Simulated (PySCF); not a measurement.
**Hs⁷⁷⁺: fine-structure interval**

Hs⁷⁷⁺ [Ar] 3d10 4s2 4p1 [4p1/2^1, M_J = 1/2] → Hs⁷⁷⁺ [Ar] 3d10 4s2 4p1 [4p3/2^1, M_J = 3/2], as a difference of total energies. Calculation: PySCF 2.14, in an even-tempered Gaussian basis (15 s from 17 bohr⁻², ratio 2.8; 14 p from 22 bohr⁻², ratio 2.8; 8 d from 40 bohr⁻², ratio 2.8; 4 f from 88 bohr⁻², ratio 3); the two-component X2C-1e Hamiltonian. Correlated levels: [Ne] frozen; the 60 highest virtual spinors dropped. "Screened" scales the spin-orbit matrix elements by Boettger's factors to mimic the two-electron term; Breit and QED terms are absent.

```csv
method,fine-structure interval (cm⁻¹)
GHF (screened spin-orbit),6193500
GMP2 (screened spin-orbit),6188500
GHF (bare spin-orbit),6350700
```
